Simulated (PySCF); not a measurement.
Intended: CH3S (SMILES [CH2]S), doublet, geometry from GFN2-xTB, CCSD/6-31G* (PySCF).

Here is a job for PySCF.
```python
from pyscf import gto, scf, cc

mol = gto.M(
    atom='''
C 
S  1 1.710783
H  2 1.335220 1 97.335150
H  1 1.070826 1 115.320245 3 179.611765
H  1 1.070237 4 120.173931 2 154.559035
''',
    basis='6-31g*',
    spin=1,
    verbose=3,
)

mf = scf.UHF(mol)
mf.kernel()

mycc = cc.CCSD(mf)
mycc.kernel()
print('E(CCSD) = %.10f' % mycc.e_tot)
```

What the program printed (banner, timings and long lists left out):

```
site-packages/pyscf/lib/linalg_helper.py:1407: UserWarning: site-packages/pyscf/scf/addons.py:379: matrix a is not strictly positive definite
  warnings.warn('%s:%s: matrix a is not strictly positive definite' %
Traceback (most recent call last):
  File "site-packages/pyscf/lib/linalg_helper.py", line 1401, in cho_solve
  File "site-packages/scipy/linalg/_basic.py", line 300, in solve
  File "site-packages/scipy/linalg/_basic.py", line 84, in _format_emit_errors_warnings
numpy.linalg.LinAlgError: A singular matrix detected: slice(s) [0] are singular.

During handling of the above exception, another exception occurred:

Traceback (most recent call last):
  File "input.py", line 17, in <module>
  File "<string>", line 2, in kernel
  File "site-packages/pyscf/scf/hf.py", line 2099, in scf
  File "site-packages/pyscf/scf/hf.py", line 127, in kernel
  File "site-packages/pyscf/scf/uhf.py", line 931, in get_init_guess
  File "site-packages/pyscf/scf/hf.py", line 2047, in get_init_guess
  File "site-packages/pyscf/scf/uhf.py", line 944, in init_guess_by_minao
  File "site-packages/pyscf/scf/hf.py", line 483, in init_guess_by_minao
  File "site-packages/pyscf/scf/addons.py", line 379, in project_mo_nr2nr
  File "site-packages/pyscf/lib/linalg_helper.py", line 1409, in cho_solve
  File "site-packages/scipy/linalg/_basic.py", line 300, in solve
  File "site-packages/scipy/linalg/_basic.py", line 84, in _format_emit_errors_warnings
numpy.linalg.LinAlgError: A singular matrix detected: slice(s) [0] are singular.
```

Task: Diagnose this run.

Result: Row 4 names one atom for both the bond and the angle. The run stops with an error: `numpy.linalg.LinAlgError: A singular matrix detected: slice(s) [0] are singular.`. Mend: name two different atoms.
```diff
 H  2 1.335220 1 97.335150
-H  1 1.070826 1 115.320245 3 179.611765
+H  1 1.070826 2 115.320245 3 179.611765
 H  1 1.070237 4 120.173931 2 154.559035
```
The mended run converges to -437.33775 Eh.
